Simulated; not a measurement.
Candidate structures and what became of them. F3H5Si3, drawn as F[SiH2][SiH](F)[SiH2]F. Multiplicity 1 throughout.

Start A:

```xyz
11

F     -2.8801     0.0025     1.0016
Si    -1.4675     0.8657     0.6817
Si     0.2808    -0.5209     0.7389
F      1.3633    -0.0130     1.9277
Si     1.2938    -0.4987    -1.2500
F      0.4787     0.5577    -2.2808
H     -1.2897     1.9142     1.6970
H     -1.5568     1.4813    -0.6506
H     -0.1810    -1.8836     1.0415
H      2.6849    -0.0516    -1.0864
H      1.2735    -1.8536    -1.8205
```
Charge 0, spin multiplicity 1.

Calculation: PBE0/def2-TZVP, restricted.

|  | start | first stationary point | final structure | point group; torsions F1-Si2-Si3-Si5, Si2-Si3-Si5-F6 (°) | ΔE (kcal/mol) |
|---|---|---|---|---|---|
| A | torsions set: F1-Si2-Si3-Si5 = 120 deg, Si2-Si3-Si5-F6 = 0 deg | minimum | same bonds | C1; 167, 43 | 0.0 |
| B | torsions set: F1-Si2-Si3-Si5 = 180 deg, Si2-Si3-Si5-F6 = -60 deg | minimum | same bonds | C1; 173, -58 | 0.4 |
| C | torsions set: F1-Si2-Si3-Si5 = 60 deg, Si2-Si3-Si5-F6 = -60 deg | very flat minimum | same bonds | Cs; 63, -63 | 0.7 |
| D | force-field geometry of the drawing | minimum | same bonds | C1; 167, 44 | 0.0 |
| E | torsions set: F1-Si2-Si3-Si5 = 180 deg, Si2-Si3-Si5-F6 = -120 deg | minimum | same bonds | C1; 172, -58 | 0.4 |
| F | torsions set: F1-Si2-Si3-Si5 = 120 deg, Si2-Si3-Si5-F6 = 60 deg | minimum | same bonds | C1; 167, 43 | 0.0 |
| G | flat 2D drawing with 0.05 A of noise | minimum | same bonds | Cs; 53, -54 | 0.1 |

ΔE is the electronic energy of the final structure above the lowest one found. The two torsions do not fix which side the central fluorine is on: C and G are different conformers, with the outer fluorines anti to the central one in C and gauche to it in G. Bonds are judged by distance (1.2 times the sum of covalent radii, 1.32 for bridging hydrogen, 1.5 where pieces are held stiffly; atoms across a flat four-ring of two O, N, S or halogen bridges, and doubly bridged s-block atoms, are not joined). A few starts can't show that the lowest structure is among them.
